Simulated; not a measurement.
Au4+, configuration [Xe] 4f14 5d7. Method: Dirac Kohn-Sham, PBEsol, spin-unpolarised, spherical densities, finite nucleus; open shells fill j = l - 1/2 first; Fermi nuclear charge, rms radius 5.4371 fm; computed with a radial shooting solver on a logarithmic mesh with Libxc functionals.

Unscreened Slater integrals over Kohn-Sham orbitals (cm^-1). Large and small components are both included.

integral          value
F0(5d5/2,5d5/2)  141330
F2(5d5/2,5d5/2)   74526
F4(5d5/2,5d5/2)   49835
F0(5d5/2,5d3/2)  143270
F2(5d5/2,5d3/2)   75474
G2(5d5/2,5d3/2)   75374
G4(5d5/2,5d3/2)   50413
F0(5d5/2,5p3/2)  157530
F2(5d5/2,5p3/2)   80018
G1(5d5/2,5p3/2)   97826
G3(5d5/2,5p3/2)   60880
F0(5d5/2,5p1/2)  161920
G3(5d5/2,5p1/2)   56027
F0(5d3/2,5d3/2)  145320
F2(5d3/2,5d3/2)   76581
F0(5d3/2,5p3/2)  160400
F2(5d3/2,5p3/2)   82373
G1(5d3/2,5p3/2)  102130
G3(5d3/2,5p3/2)   63559
F0(5d3/2,5p1/2)  165120
G1(5d3/2,5p1/2)   95249
F0(5p3/2,5p3/2)  182360
F2(5p3/2,5p3/2)   98498
F0(5p3/2,5p1/2)  189950
G2(5p3/2,5p1/2)   99837
F0(5p1/2,5p1/2)  198980

Run time: the calculation behind this needed 0.21 s of wall time on one thread (processor not recorded).
